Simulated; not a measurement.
Reaction (ligand exchange at a B–Br bond): `C[SiH2]BBr` + HCl → `C[SiH2]BCl` + HBr

Calculated with an electronic-structure code (gas phase, PBE0-D4/def2-TZVP geometries, no zero-point term in ΔE). CCSD(T)/CBS adds triple-zeta CCSD(T) − MP2 to the extrapolated MP2 energy (def2 sets, frozen cores). This one scheme is used for every species. DFT in def2-TZVPP. B3LYP here is the variant with VWN-RPA as its local correlation; programs differ in this. For Br outer-core shells are correlated without core-valence functions, which leaves a few kJ/mol of doubt a bond. Scalar relativity is left out up to krypton. One conformer a species, not always the lowest.

`C[SiH2]BBr`:

Cartesian coordinates in Å:
```
C 1.302 0.614 -0.362
Si -0.161 0.204 0.730
B -1.539 -0.965 -0.156
Br -1.305 -1.557 -1.951
H 1.817 -0.297 -0.675
H 2.018 1.248 0.165
H 0.977 1.140 -1.262
H -0.855 1.451 1.171
H 0.287 -0.498 1.970
H -2.542 -1.341 0.368
```

HCl:

```xyz
2

Cl    0.129    0.142    0.610
H    -0.129   -0.142   -0.610
```

`C[SiH2]BCl`:

Cartesian coordinates in Å:
```
C -0.665 -1.186 0.599
Si -0.497 0.346 -0.464
B 1.319 1.215 -0.347
Cl 2.565 0.543 0.673
H -0.495 -0.946 1.651
H -1.661 -1.624 0.505
H 0.069 -1.940 0.306
H -1.512 1.370 -0.075
H -0.748 0.021 -1.900
H 1.624 2.201 -0.948
```

HBr:

Z-matrix (Å, degrees):
```
Br
H 1 1.420
```

```csv
level,ΔE (kJ/mol)
r2SCAN-D4,-6.7
B3LYP-D4,-7.9
B2PLYP,-7.0
PBE,-7.4
HF/def2-TZVPP,-8.3
MP2/def2-TZVPP,-2.4
SCS-MP2/def2-QZVPP,-3.4
MP2/CBS(def2),-0.9
```

Problem. What does CCSD(T)/CBS give? (Best estimate.)

Solution. The program gave: -2.1 kJ/mol. The listed levels differ from it by -4.6, -5.8, -4.9, -5.3, -6.2, -0.3, -1.3, 1.2 kJ/mol.

Largest T1 diagnostic among the species: 0.012.

In def2-TZVPP, CCSD(T) changes the Hartree–Fock value by +4.7 kJ/mol (the triples alone add +0.4 kJ/mol) and MP2 changes it by +5.9 kJ/mol.

CCSD(T)/CBS has its own doubt, a few kJ/mol and more with outer-core shells, so smaller differences from it don't rank the levels.

Wall times of runs on species here (2 to 10 atoms): PBE0-D4/def2-TZVPP single point (4 runs), 0.2 to 2.5 s each; r2SCAN-D4/def2-TZVPP single point (4 runs), 0.6 to 3.2 s each; PBE0-D4/def2-TZVP relaxation (4 runs), 0.65 to 35 s each; CCSD(T)/def2-TZVPP single point (4 runs), 0.25 to 68 s each. They ran on 2 to 4 threads of various AMD EPYC and Intel Xeon processors (where recorded). Some hosts were shared, so the times are rough. The program was a development build.
